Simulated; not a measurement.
C₆H₂O₆W⁻, that is W(C(OH)H)(CO)5 with one electron more. Total charge -1; doublet. Geometry PBE0-D4/def2-SVP, that of the neutral singlet; atoms count from 1.

```xyz
15

W     0.393    0.030    0.183
C    -1.611   -0.178   -0.425
O    -2.078   -0.051   -1.648
H    -2.433   -0.419    0.284
H    -3.037   -0.189   -1.692
C     2.370    0.232    0.825
O     3.455    0.345    1.170
C     0.544    1.778   -0.918
O     0.614    2.736   -1.539
C     0.215   -1.729    1.252
O     0.106   -2.702    1.846
C     1.013   -0.986   -1.511
O     1.344   -1.541   -2.455
C    -0.262    1.056    1.851
O    -0.632    1.620    2.776
```

In the def2 sets W takes a core potential; there is no spin–orbit coupling. The highest occupied level of the charge -1 doublet lies above zero (up to 0.67 eV). By energy differences its removal costs 0.93 eV (vertical, to the charge 0 singlet, at PBE0-D4/def2-TZVP); self-interaction error and the lack of diffuse functions both raise the level.

Question: Estimate the Mulliken populations from the PBE0/def2-TZVP orbitals of the program.

Answer: 
```tsv
atom	charge (e)	spin (α − β)	d electrons
W1	0.14	-0.01	4.62
C2	-0.52	0.77	–
O3	-0.36	0.09	–
H4	0.04	-0.05	–
H5	0.28	0.00	–
C6	-0.04	0.11	–
O7	-0.19	0.06	–
C8	0.07	0.01	–
O9	-0.16	0.00	–
C10	0.07	-0.01	–
O11	-0.16	0.00	–
C12	0.08	0.02	–
O13	-0.16	0.00	–
C14	0.06	0.00	–
O15	-0.16	0.00	–
```
Mulliken values and Mayer orders depend strongly on the basis.

Question: Where does the spin sit?

Answer: Summed by element: W -0.01, C 0.91, O 0.15, H -0.05, of 1 unpaired in all. Largest on single atoms: C2 0.77, C6 0.11, O3 0.09.

Question: And the Mayer bond orders between bonded heavy atoms (over 0.3)?

Answer: W1–C2 0.92 (2.10 Å); W1–C6 1.14 (2.09 Å); W1–C8 0.97 (2.07 Å); W1–C10 0.98 (2.07 Å); W1–C12 0.98 (2.07 Å); W1–C14 0.99 (2.06 Å); C2–O3 1.11 (1.32 Å); C6–O7 2.14 (1.14 Å); C8–O9 2.20 (1.14 Å); C10–O11 2.19 (1.15 Å); C12–O13 2.20 (1.14 Å); C14–O15 2.19 (1.15 Å).
